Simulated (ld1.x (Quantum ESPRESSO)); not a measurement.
# Building the PAW potential for Sm (PBEsol, scalar-relativistic).

Input for ld1.x (Quantum ESPRESSO) 7.5:

```
&input
   title='Sm', zed=62., rel=1, dft='PBESOL', iswitch=3,
   config='[Xe] 4f5 5d1 6s2 6p0',
   nld=3, rlderiv=2.75, eminld=-5.0, emaxld=5.0, deld=0.02
 /
 &inputp
   pseudotype=3, lpaw=.true., tm=.true., lloc=-2, rcloc=2.20,
   nlcc=.true., new_core_ps=.true., rcore=2.00,
   which_augfun='PSQ', rmatch_augfun_nc=.true.,
   file_pseudopw='Sm.UPF', file_wfcaegen='ae.wfc', file_wfcncgen='nc.wfc', file_beta='beta', file_chi='chi', file_wfcusgen='us.wfc'
 /
6
5S  1  0   2.00   0.00  1.75  2.15  0.0
6S  2  0   2.00   0.00  1.75  2.15  0.0
5P  2  1   6.00   0.00  2.20  2.55  0.0
6P  3  1   0.00   0.00  2.20  2.55  0.0
5D  3  2   1.00   0.00  2.00  2.30  0.0
5D  3  2   0.00   1.70  2.00  2.30  0.0
 &test
   configts(1)='5s2 5p6 5d1 6s2 6p0'
 /
```

Command:

```bash
ld1.x < Sm.in > Sm.out
```

The program printed (shortened: banner, matrices, multipoles, cross overlaps and the repeated all-electron block are left out):

```
Program LD1 v.7.5
     --------------------------- All-electron run ----------------------------

     Sm
     scalar relativistic calculation

     atomic number is 62.00
     dft =PBESOL   lsd =0 sic =0 latt =0  beta=0.20 tr2=1.0E-14
     Exchange-correlation= PBESOL
                           (   1   4  10   8   0   0   0)
     mesh =1259 r(mesh) =  99.27220 a.u. xmin = -7.00 dx = 0.01250
     1 Ry =  13.60569312 eV, c = 137.03599908

     n l     nl                  e(Ry)          e(Ha)          e(eV)
     1 0     1S 1( 2.00)     -3429.9126     -1714.9563    -46666.3387
     2 0     2S 1( 2.00)      -560.9194      -280.4597     -7631.6973
     2 1     2P 1( 6.00)      -500.4552      -250.2276     -6809.0402
     3 0     3S 1( 2.00)      -123.3242       -61.6621     -1677.9112
     3 1     3P 1( 6.00)      -104.4265       -52.2132     -1420.7947
     4 0     4S 1( 2.00)       -24.8981       -12.4491      -338.7562
     4 1     4P 1( 6.00)       -18.6764        -9.3382      -254.1057
     3 2     3D 1(10.00)       -78.8306       -39.4153     -1072.5451
     5 0     5S 1( 2.00)        -3.4353        -1.7177       -46.7401
     5 1     5P 1( 6.00)        -1.9112        -0.9556       -26.0037
     4 2     4D 1(10.00)        -9.9470        -4.9735      -135.3354
     4 3     4F 1( 5.00)        -0.5878        -0.2939        -7.9979
     5 2     5D 1( 1.00)        -0.2029        -0.1015        -2.7610
     6 0     6S 1( 2.00)        -0.2954        -0.1477        -4.0185
     6 1     6P 1( 0.00)        -0.0970        -0.0485        -1.3195

     final scf error:  4.5E-15 reached in  31 iterations

     Etot =  -20846.855381 Ry,  -10423.427690 Ha, -283635.916891 eV

     Ekin =   22284.261928 Ry,   11142.130964 Ha,  303192.829260 eV
     Encl =  -50732.358812 Ry,  -25366.179406 Ha, -690248.905396 eV
     Eh   =    8063.664800 Ry,    4031.832400 Ha,  109711.748715 eV
     Exc  =    -462.423297 Ry,    -231.211648 Ha,   -6291.589471 eV

     normalization and overlap integrals

     s(1S/1S) =  1.000000  <r> =   0.0227  <r2> =    0.0007  r(max) =   0.0144
     s(2S/2S) =  1.000000  <r> =   0.0970  <r2> =    0.0111  r(max) =   0.0819
     s(2P/2P) =  1.000000  <r> =   0.0855  <r2> =    0.0089  r(max) =   0.0662
     s(3S/3S) =  1.000000  <r> =   0.2551  <r2> =    0.0743  r(max) =   0.2341
     s(3P/3P) =  1.000000  <r> =   0.2534  <r2> =    0.0744  r(max) =   0.2283
     s(4S/4S) =  1.000000  <r> =   0.5785  <r2> =    0.3776  r(max) =   0.5408
     s(4P/4P) =  1.000000  <r> =   0.6121  <r2> =    0.4260  r(max) =   0.5615
     s(3D/3D) =  1.000000  <r> =   0.2311  <r2> =    0.0628  r(max) =   0.1869
     s(5S/5S) =  1.000000  <r> =   1.3867  <r2> =    2.1625  r(max) =   1.2497
     s(5P/5P) =  1.000000  <r> =   1.6187  <r2> =    2.9765  r(max) =   1.4160
     s(4D/4D) =  1.000000  <r> =   0.6677  <r2> =    0.5171  r(max) =   0.5830
     s(4F/4F) =  1.000000  <r> =   0.9248  <r2> =    1.1278  r(max) =   0.6052
     s(5D/5D) =  1.000000  <r> =   2.8534  <r2> =    9.9998  r(max) =   2.0095
     s(6S/6S) =  1.000000  <r> =   4.0788  <r2> =   18.8720  r(max) =   3.4829
     s(6P/6P) =  1.000000  <r> =   5.6568  <r2> =   36.8990  r(max) =   4.6430

     ------------------------ End of All-electron run ------------------------

     --------------------- Generating PAW atomic setup --------------------

      Generating local potential from pseudized AE potential:
      Matching radius rcloc =   2.2000
      Enforcing V''(0)=0 (lloc=-2)

      Local pseudo, rcloc= 2.221 Estimated cut-off energy=     6.49 Ry

      Computing core charge for nlcc:

       r > 2.01 : true rho core
      Core charge pseudized with two Bessel functions
      Integrated core pseudo-charge :   2.32
      Wfc-us  5S rcutus= 2.166  Estimated cut-off energy=    11.70 Ry
      Wfc-us  6S rcutus= 2.166  Estimated cut-off energy=    23.37 Ry
      Wfc-us  5P rcutus= 2.580  Estimated cut-off energy=    12.87 Ry
      Wfc-us  6P rcutus= 2.580  Estimated cut-off energy=    23.79 Ry
      Wfc-us  5D rcutus= 2.277  Estimated cut-off energy=    21.64 Ry
      Wfc-us  5D rcutus= 2.277  Estimated cut-off energy=    30.11 Ry

     Required augmentation: PSQ   radius:    2.550000

     Q pseudized with Bessel functions
     Expected ecutrho=     112.1069 due to l1=  0   l2=  2

     Estimated PAW energy = -519.970263 Ryd

     ------------------- End of pseudopotential generation -------------------

     Computing logarithmic derivative in   2.76388
     Computing logarithmic derivative in   2.76388
     Computing the partial wave expansion
     R is outside the sphere for l=    0 j= 0.00
     R is outside the sphere for l=    0 j= 0.00
     R is outside the sphere for l=    1 j= 0.00
     R is outside the sphere for l=    1 j= 0.00
     R is outside the sphere for l=    2 j= 0.00
     R is outside the sphere for l=    2 j= 0.00

     ---------------------- Testing the pseudopotential ----------------------

     Sm
     scalar relativistic calculation

     atomic number is 62.00   valence charge is 11.00
     dft = SLA  PW   PSX  PSC   lsd =0 sic =0 latt =0  beta=0.20 tr2=1.0E-14
     mesh =1259 r(mesh) =  99.27220 xmin = -7.00 dx = 0.01250

     n l     nl             e AE (Ry)        e PS (Ry)    De AE-PS (Ry)
     1 0     5S   1( 2.00)       -3.43534       -3.43529       -0.00005
     2 1     5P   1( 6.00)       -1.91123       -1.91118       -0.00005
     3 2     5D   1( 1.00)       -0.20293       -0.20291       -0.00002
     2 0     6S   1( 2.00)       -0.29536       -0.29535       -0.00001
     3 1     6P   1( 0.00)       -0.09698       -0.09698       -0.00000

     eps = 9.0E-15  iter = 45

     Etot =  -20846.855381 Ry,  -10423.427690 Ha, -283635.916891 eV
     Etotps =  -519.970257 Ry,    -259.985129 Ha,   -7074.555751 eV

     Ekin =     133.400169 Ry,      66.700085 Ha,    1815.001763 eV
     Encl =    -245.392127 Ry,    -122.696064 Ha,   -3338.729980 eV
     Ehrt =      54.445161 Ry,      27.222581 Ha,     740.764155 eV
     Ecxc =    -462.423460 Ry,    -231.211730 Ha,   -6291.591689 eV
     (Ecc =      -1.800160 Ry,      -0.900080 Ha,     -24.492426 eV)

     ---------------------- End of pseudopotential test ----------------------
```

The ghost test of this file was not conclusive. Its overlap operator is not positive definite in a basis up to 400 Ry (lowest eigenvalue d -1182.28), so the file is unfit for use: the generalised eigenproblem breaks down once the basis is large enough, and its test numbers describe a broken file.

Generation and configuration tests took about 4.4 s on one core of a shared server CPU.
